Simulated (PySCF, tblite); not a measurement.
**A complex of arsenic trifluoride and bromide**

A gas-phase complex of arsenic trifluoride and bromide; charge -1, singlet. The structure comes from a short search (6 tight-binding starts) and was relaxed by PBE0-D3(BJ)/def2-SVPD; another way of binding may lie lower. Frequencies by PBE0-D3(BJ)/def2-SVPD show no clear imaginary mode.

Parts: 1 = arsenic trifluoride (F[As](F)F), atoms 1–4; 2 = bromide ([Br-]), atoms 5, charge -1.

| atom | part | x (Å) | y (Å) | z (Å) |
| --- | --- | --- | --- | --- |
| F1 | 1 | 0.209 | 1.520 | 0.271 |
| As2 | 1 | -0.333 | 0.155 | -0.703 |
| F3 | 1 | 1.093 | -0.847 | -0.436 |
| F4 | 1 | -1.095 | -0.578 | 0.806 |
| Br5 | 2 | 0.946 | 1.292 | -2.858 |

Contacts between parts, classed by geometry: As2···Br5 2.752 Å (short pnictogen bond, 176°).

Deforming the relaxed parts to their shape here costs 7.3 kcal/mol, which the interaction energies leave out.

Interaction energies are complex less parts, with the parts frozen as they stand in it; counterpoise-corrected, in kcal/mol (PySCF).

Problem. Give the interaction energy at each level run.

Solution. 
```tsv
level	interaction	superposition error removed
wB97M-D3(BJ)/def2-TZVPD	-28.06	-0.20
PBE0-D3(BJ)/def2-TZVPD	-31.86	-0.23
```

Problem. What holds them together? Decompose the wB97M-D3(BJ)/def2-TZVPD energy: frozen parts, their antisymmetrised product, then relaxation.

Solution. electrostatic -59.5, Pauli repulsion +68.6, orbital relaxation -36.2, dispersion correction -1.2 kcal/mol, which sum to the value before the counterpoise correction; the Pauli term holds the exchange-correlation of the frozen density too. Of the attraction, 61 % is electrostatic, 37 % is orbital relaxation, 1 % is dispersion correction.

The parts were also relaxed and run alone, at the levels used for the complex: shieldings by PBE0/aug-pcSseg-2; core levels by delta-SCF with SCAN, aug-pcX-2 on the ionised atom and aug-pcseg-1 elsewhere, spin-free X2C.

Problem. What does binding change?

Solution. 
```csv
property,alone,in the complex,change
F4–As2 bond (Å),1.737,1.842,+0.106
shielding of As2 (ppm),1029.2,1035.2,+6.0
shielding of Br5 (ppm),3127.3,2266.3,-861.0
shielding of F4 (ppm),198.0,210.2,+12.2
F1 1s core level (eV),692.72,687.24,-5.47
F4 1s core level (eV),692.71,686.18,-6.53
```

Shieldings and excitations lack spin-orbit coupling, which matters at and next to atoms heavier than Zn.

The 5 runs behind this took 17 min in all, one thread each of Arm Neoverse N1 on a shared host, launched as `OMP_NUM_THREADS=1 python cluster_run.py task.json out`.
